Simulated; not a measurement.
A set of 12 reactions (ligand exchange), with CCSD(T)/CBS values in kJ/mol:

| reaction | ΔE |
| --- | --- |
| `FB(F)OC(F)(F)F` + HCl → `FB(F)Cl` + `OC(F)(F)F` | 28.3 |
| `BO/C=N\[SiH3]` + `[OH][Cd][F]` → `[F][Cd][O][SiH3]` + `BOC=N` | -58.0 |
| `Cl[SiH2][GeH2][Cl]` + NH₃ → `N[SiH2][GeH2][Cl]` + HCl | 47.8 |
| `C[SiH](N)BCl` + `[SiH3]N[SiH3]` → `[SiH3]N([SiH3])BCl` + `C[SiH2]N` | -147.6 |
| `CB(Cl)/N=C\Cl` + `CC(=O)O` → `CB(Cl)OC(C)=O` + `N=CCl` | -6.4 |
| `C[O][In]([SH])[Cl]` + HBr → `C[O][In]([Cl])[Br]` + H₂S | -38.0 |
| `F[SiH](F)[SiH](Cl)Cl` + `C=C=N` → `C=C=N[SiH](F)F` + `Cl[SiH2]Cl` | -97.9 |
| `C[N]([GeH3])[Si](C)(C)C` + `[OH][Ti]([F])([F])[F]` → `C[Si](C)(C)[O][Ti]([F])([F])[F]` + `C[NH][GeH3]` | -77.0 |
| `CB(Cl)/N=C\Cl` + `C/N=C(\C)NC` → `CC1=[N+](C)[B-](C)(Cl)N1C` + `N=CCl` | -22.5 |
| `BO/C=N\[SiH3]` + `CNCN` → `BN(C)CN` + `O/C=N/[SiH3]` | -46.5 |
| `CN([SiH3])CN` + `FC1NCO1` → `FC1OCN1[SiH3]` + `CNCN` | -3.9 |
| `C[SiH](N)BCl` + H₂S → `C[SiH](N)S` + `BCl` | -91.4 |

Calculated with an electronic-structure code (gas phase, PBE0-D4/def2-TZVP geometries, no zero-point term in ΔE). CCSD(T)/CBS adds triple-zeta CCSD(T) − MP2 to the extrapolated MP2 energy (def2 sets, frozen cores). This one scheme is used for every species. Double bonds are as drawn, so ΔE can hold a change between cis and trans. DFT in def2-TZVPP. B3LYP here is the variant with VWN-RPA as its local correlation; programs differ in this. def2 core potentials past Kr. For Br, Cd, Ge, In, Ti outer-core shells are correlated without core-valence functions, which leaves a few kJ/mol of doubt a bond. Scalar relativity is left out up to krypton. One conformer a species, not always the lowest.

Q: Give the mean, mean absolute and largest difference (level minus CCSD(T)/CBS, kJ/mol) for: PBE-D4, r2SCAN-D4, PBE0-D4, B3LYP-D4, ωB97X-V, B3LYP, CCSD/def2-TZVPP, CCSD(T)/def2-TZVPP, HF/def2-QZVPP, MP2/def2-QZVPP, SCS-MP2/def2-QZVPP, HF/CBS(def2), MP2/CBS(def2), CCSD/CBS(def2). (Estimate.)

A: Computed: 
```
             level  mean  mean absolute  largest
            PBE-D4   5.6            9.1     23.8
         r2SCAN-D4   1.6            3.8     12.2
           PBE0-D4   2.6            5.0     13.3
          B3LYP-D4   2.7            3.8     16.1
           ωB97X-V   0.2            1.5      4.3
             B3LYP   2.3            6.5     30.3
   CCSD/def2-TZVPP  -0.9            2.6     -7.5
CCSD(T)/def2-TZVPP  -0.6            1.7     -4.3
     HF/def2-QZVPP  -4.2           14.3     28.4
    MP2/def2-QZVPP  -2.4            4.6    -11.2
SCS-MP2/def2-QZVPP  -2.1            3.0    -10.7
      HF/CBS(def2)  -4.2           14.4     28.5
     MP2/CBS(def2)  -2.0            4.8    -10.0
    CCSD/CBS(def2)  -0.3            2.0      3.3
```

The largest T1 diagnostic in the set is 0.023, for `[OH][Ti]([F])([F])[F]` (customary mark 0.02).

CCSD(T)/CBS is a level of theory with its own doubt, and the functionals carry their triple-zeta basis error, so these figures describe this set and don't rank the functionals.

Wall times of runs on species here (2 to 22 atoms): PBE-D4/def2-TZVPP single point (41 runs), 0.2 to 17 s each on 2 to 5 threads, plus one NVIDIA H100 GPU for 4 of the runs; B3LYP-D4/def2-TZVPP single point (41 runs), 0.25 to 20 s each on 2 to 5 threads, plus one NVIDIA H100 GPU for 4 of the runs; wB97X-V/def2-TZVPP single point (41 runs), 0.45 to 14 s each on 2 to 5 threads, plus one NVIDIA H100 GPU for 4 of the runs; CCSD(T)/def2-QZVPP single point (7 runs), 0.95 to 54 s each on 2 to 4 threads, plus one NVIDIA H100 GPU for one of the runs; PBE0-D4/def2-TZVP relaxation (41 runs), 0.6 s to 2.5 min each on 2 to 5 threads, plus one NVIDIA H100 GPU for 5 of the runs; PBE0-D4/def2-TZVP vibrational analysis (33 runs), 1.5 s to 3 min each on 2 to 4 threads, plus one NVIDIA H100 GPU for one of the runs. They ran on various AMD EPYC, Arm Neoverse and Intel Xeon processors (where recorded). Some hosts and some GPUs were shared, so the times are rough. The program was a development build.
